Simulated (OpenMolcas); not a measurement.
## How basis sets differ on C3H2F4 ((1e)-1,3,3,3-tetrafluoro-1-propene)

C3H2F4 has 9 atoms, charge 0, and is taken as a singlet. SMILES: `F/C=C/C(F)(F)F`. The coordinates come from a PBE0-D4/def2-TZVP relaxation.

Quantity: the dipole moment, in D. The values are calculated.

| level | kind | program | value (D) |
| --- | --- | --- | --- |
| HF/ANO-R0 (sfX2C) | Hartree–Fock | OpenMolcas | 1.04 |
| HF/ANO-RCC-MB (DKH2) | Hartree–Fock | OpenMolcas | 1.34 |
| HF/STO-3G | Hartree–Fock | OpenMolcas | 1.04 |
| HF/3-21G | Hartree–Fock | OpenMolcas | 1.41 |
| HF/6-31G* (spherical functions) | Hartree–Fock | OpenMolcas | 1.23 |
| HF/6-31G* (RICD fitting, Cartesian functions) | Hartree–Fock | OpenMolcas | 1.22 |

The values span 1.04 to 1.41 D. Magnitudes only. Sets without polarisation functions give poor dipoles.

Timing: 6 timed runs behind this (inputs of 9 atoms) took 3.3 to 19 s of wall time each (median 5.1 s), on one thread of various AMD EPYC, Arm Neoverse and Intel Xeon processors. The hosts were shared, so the times are rough.
